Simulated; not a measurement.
Reaction (formal exchange of groups at a Ga–C bond): `C=[CH][Ga]([F])[F]` + acetylene → `C#[C][Ga]([F])[F]` + ethylene

Isolated molecules relaxed with PBE0-D4/def2-TZVP; ΔE leaves out vibrations. CCSD(T)/CBS is the MP2 limit (def2-TZVPP, def2-QZVPP) plus CCSD(T) − MP2 in def2-TZVPP, frozen cores. This one scheme is used for every species. DFT in def2-TZVPP. For Ga outer-core shells are correlated without core-valence functions, which leaves a few kJ/mol of doubt a bond. Scalar relativity is left out up to krypton. Each species was taken in one conformer, which may not be the lowest.

```tsv
level	ΔE (kJ/mol)
CAM-B3LYP-D4	-22.7
MP2/def2-SVP	-30.6
MP2/def2-QZVPP	-25.7
HF/CBS(def2)	-35.0
```

(1) What does CCSD(T)/CBS give? (Estimate.)

Largest T1 diagnostic among the species: 0.015.

Answers

(1) Computed: -23.2 kJ/mol. The listed levels differ from it by 0.5, -7.4, -2.5, -11.8 kJ/mol.

At CCSD(T), def2-SVP lies −7.6 kJ/mol from the extrapolated value and def2-TZVPP −5.3 kJ/mol. In def2-TZVPP, CCSD(T) changes the Hartree–Fock value by +6.1 kJ/mol (the triples alone add +0.5 kJ/mol) and MP2 changes it by +6.0 kJ/mol.

CCSD(T)/CBS has its own doubt, a few kJ/mol and more with outer-core shells, so smaller differences from it don't rank the levels.

Wall-clock times of runs on species here (4 to 8 atoms): PBE0-D4/def2-TZVPP single point (4 runs), 0.4 to 2.1 s each; PBE0-D4/def2-TZVP vibrational analysis (4 runs), 6 to 70 s each. They ran on 2 to 4 threads of AMD EPYC 7R13 or Intel Xeon 6975P-C (where recorded). Some hosts were shared, so the times are rough. The program was a development build.
